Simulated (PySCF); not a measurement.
C$_{2}$H$_{4}$O$_{2}$, charge +1, doublet, geometry from GFN2-xTB (a state made from the parent by changing its charge; the spin is typed, not shown lowest). Base run: PySCF with PBE0/6-31G*.

Geometry (Å):
```xyz
8

C     -1.3204    -0.3423     0.1097
C      0.1677     0.0766    -0.0394
O      1.0138    -0.6181     0.5930
O      0.2208     1.0285    -0.7649
H     -2.0078     0.2929    -0.4585
H     -1.3727    -1.3648    -0.2837
H     -1.5427    -0.2405     1.1789
H      1.9621    -0.3755     0.5167
```
Charge +1, spin multiplicity 2.
Orbitals are unrestricted.
All else is at PySCF's defaults.
Base energy -228.44388 Eh.

The base run was repeated with changes; each row names its change, and settings that it needs were set with it.

```csv
change,ΔE vs base (mEh),SCF cycles,<S^2>,outcome
base,0.000,12,0.755,converged
level_shift = 0.5 (with mf.max_cycle = 100),0.000,27,0.755,converged
damp = 0.5; diis_start_cycle = 5,0.000,15,0.755,converged
DIIS = EDIIS,-,50,-,not converged
diis = off; damp = 0.3 (with mf.diis_start_cycle = 200; with mf.max_cycle = 150),-,150,-,not converged
diis_space = 2,0.000,45,0.755,converged
conv_tol_grad = 1e-3,0.000,12,0.755,converged
diis_space = 20,0.000,12,0.755,converged
init_guess = vsap,0.000,13,0.755,converged
level_shift = 1.0 (with mf.max_cycle = 100),0.000,46,0.755,converged
conv_tol = 1e-6,0.000,9,0.755,converged
solver = newton,0.000,-,0.755,converged
conv_tol_grad = 1e-7,0.000,17,0.755,converged
```

Open shells are given as the SCF converged; they aren't shown to be the lowest states, and a large step between rows can be another state.
